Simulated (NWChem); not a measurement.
System: C$_{4}$H$_{4}$N$_{2}$; SMILES C=C/N=C\C#N

```xyz
10

C     -0.5384    -2.4878     0.0015
C     -0.4031    -1.1543    -0.0014
N      0.8750    -0.5944    -0.0001
C      1.0318     0.6805     0.0004
C     -0.0252     1.6675    -0.0004
N     -0.8648     2.4732    -0.0010
H      0.3364    -3.1304     0.0047
H     -1.5187    -2.9527     0.0009
H     -1.2754    -0.4961    -0.0048
H      2.0454     1.0797     0.0014
```
Atoms are numbered in this order, from 1.

Results from NWChem. Pople sets run with spherical d functions. Geometry: optimised at B3LYP/6-31G* (spherical d). B3LYP is NWChem's, with the RPA form of VWN correlation. Level: B3LYP/6-31G* with SMD (1 M gas to 1 M solution), gas-phase geometry.

For solvent toluene:

cavity-dispersion-structure term (kcal/mol): 0.6
dipole in solution (D): 2.60

Task: What are these values for solvent water?

Result: The cavity-dispersion-structure term (kcal/mol) is 4.1. The dipole in solution (D) comes out as 2.87.
